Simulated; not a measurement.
Total energies of TaCp(OMe)4 (C9H17O4Ta) from the program at PBE-D4/def2-SVP, gas phase (1 Eh = 27.2114 eV = 2625.5 kJ/mol). The reference geometry is relaxed at PBE0-D4/def2-SVP.

```csv
state,geometry,energy (Eh)
charge 0 singlet,reference,-710.05791
charge 1 doublet,reference,-709.76884
charge -1 doublet,reference,-710.04466
free Ta atom (quartet),–,-56.85247
free C atom (triplet),–,-37.75124
free H atom (doublet),–,-0.49863
free O atom (triplet),–,-74.91467
```

In the def2 sets Ta takes a core potential; there is no spin–orbit coupling.

(1) Work out the vertical ionisation energy to the doublet.

(2) Work out the vertical electron affinity, to the doublet.

(3) Give the fundamental gap IE − EA, the Mulliken electronegativity (IE + EA)/2 and the hardness (IE − EA)/2.

(4) What is the binding energy per atom against free atoms?

(1) E(charge 1 doublet) − E(charge 0 singlet) = -709.76884 − (-710.05791) = 0.28907 Eh = 7.87 eV. For comparison, −ε of the highest occupied level is 5.61 eV at this level, 2.26 eV less.

(2) E(charge 0 singlet) − E(charge -1 doublet) = -710.05791 − (-710.04466) = -0.01325 Eh = -0.36 eV; negative, so the extra electron isn't bound. The basis lacks diffuse functions, which makes affinities too small.

(3) From the values in Eh: IE − EA = 0.28907 − (-0.01325) = 0.30232 Eh = 8.23 eV; (IE + EA)/2 = 3.75 eV; (IE − EA)/2 = 4.11 eV. The HOMO–LUMO gap of the same run is 3.64 eV, 4.59 eV smaller than the fundamental gap.

(4) Atoms: 1 × (-56.85247) + 9 × (-37.75124) + 17 × (-0.49863) + 4 × (-74.91467) = -704.74902 Eh. Binding: -704.74902 − (-710.05791) = 5.30889 Eh = 144.46 eV, or 4.66 eV for each of 31 atoms (no zero-point energy, no counterpoise term).

At PBE-D4/def2-SVP the gap within one spin of the charge 1 doublet nearly closes, so an electron or hole may be smeared out by delocalisation error. At PBE-D4/def2-SVP the highest occupied level of the charge -1 doublet lies above zero (up to 2.81 eV). By energy differences it is unbound by 0.36 eV (vertical, to the charge 0 singlet, at PBE-D4/def2-SVP) and held by the finite basis.

Cost: 3 timed runs behind this (PBE-D4/def2-SVP single point; inputs of 31 atoms) took 8 to 22 s of wall time each, on 4 threads of Arm Neoverse V2. Launch command: `dft run in.yaml --threads 4 --pin off --events-out ev --progress --plain --max-ram 6963MiB`. The hosts were shared, and the program was a development build.
